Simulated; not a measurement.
`O[CH2][ZnH]` + CH₃NH₂ → `C[NH][ZnH]` + CH₃OH at 298.15 K and 1 bar (ligand exchange at a Zn–C bond).

Program: an electronic-structure code. Geometries: PBE0-D4/def2-TZVP. ΔE: electronic, gas phase. CCSD(T)/CBS adds triple-zeta CCSD(T) − MP2 to the extrapolated MP2 energy (def2 sets, frozen cores). This one scheme is used for every species. Scalar relativity is left out up to krypton. Each species was taken in one conformer, which may not be the lowest.

| species | CCSD(T)/CBS energy (Eh) | H − E (kJ/mol) | S (J/(mol·K)) |
| --- | --- | --- | --- |
| `O[CH2][ZnH]` | -1893.96502 | 138.6 | 295.4 |
| CH₃NH₂ | -95.75281 | 180.0 | 240.4 |
| `C[NH][ZnH]` | -1874.12279 | 172.4 | 305.0 |
| CH₃OH | -115.61712 | 146.3 | 238.2 |

H − E and S are ideal-gas, rigid-rotor, harmonic terms from PBE0-D4/def2-TZVP, for one conformer and one mirror image of each species. 1 Eh = 2625.50 kJ/mol, R = 8.31446 J/(mol·K).

**Question.** By hand: ΔE, ΔH, ΔS and ΔG.

**Answer.** ΔE = (-1874.12279) + (-115.61712) − (-1893.96502) − (-95.75281) = -0.02208 Eh = -58.0 kJ/mol. Δ(H − E) = 172.4 + 146.3 − 138.6 − 180.0 = 0.1, so ΔH = -57.9 kJ/mol. ΔS = 305.0 + 238.2 − 295.4 − 240.4 = 7.4 J/(mol·K). ΔG = -57.9 − 298.15 × (7.4)/1000 = -60.1 kJ/mol.

**Question.** By hand: the equilibrium constant, and the temperature at which ΔG would vanish if ΔH and ΔS stayed fixed.

**Answer.** log₁₀ K = −ΔG/(RT ln 10) = 10.5. ΔH and −TΔS have one sign here, so there is no such temperature.

The number of gas molecules stays the same, so ΔS is small and ΔH decides. A doubt of 5 kJ/mol in ΔE shifts log₁₀ K by 0.9 here. Other conformers and mirror images would add mixing entropy, several J/(mol·K) or more a flexible species. These are equilibria of isolated gas molecules and say nothing of rates. Largest T1 diagnostic: 0.015 (customary marks: 0.02 for closed shells, 0.045 for open ones).

ΔS is within the doubt of such terms, so its sign, and with it that verdict, could turn.

Wall-clock times of runs on species here (6 to 8 atoms): PBE0-D4/def2-TZVP relaxation (4 runs), 4.4 to 22 s each; PBE0-D4/def2-TZVP vibrational analysis (4 runs), 25 to 85 s each. They ran on 2 threads of Arm Neoverse V1 or Intel Xeon Platinum 8581C (where recorded). Some hosts were shared with other jobs. The program was a development build.
